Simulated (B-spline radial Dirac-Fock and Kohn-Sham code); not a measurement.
Scattering functions of Np⁵⁺

System: the Np⁵⁺ ion in the configuration [Rn] 6d2 (not the ground configuration).

Calculated with a B-spline atomic structure program, using Dirac-Fock orbitals of the configuration average with a finite nucleus. f₀ is the Fourier transform of the spherical electron density, S the Waller-Hartree incoherent function, and s = sin θ/λ.

```
s (Å⁻¹)      f₀       S
      0  88.000   0.000
   0.05  87.125   0.867
    0.1  84.682   3.088
   0.15  81.134   5.904
    0.2  77.034   8.779
   0.25  72.846  11.553
    0.3  68.862  14.225
   0.35  65.206  16.777
    0.4  61.890  19.156
   0.45  58.867  21.329
    0.5  56.081  23.313
    0.6  51.032  26.922
    0.7  46.528  30.302
    0.8  42.521  33.502
    0.9  38.998  36.482
      1  35.916  39.218
    1.1  33.205  41.696
    1.2  30.788  43.919
    1.4  26.607  47.711
    1.6  23.117  50.930
    1.8  20.265  53.830
      2  18.027  56.507
    2.5  14.515  62.389
      3  12.452  67.056
    3.5  10.684  70.526
      4   9.021  73.110
      5   6.517  76.779
      6   5.215  79.328
```

f₀ starts at the number of electrons, 88, and has fallen to half at s ≈ 0.76 Å⁻¹. The sum of ⟨r²⟩ over the electrons is 48.37 bohr².
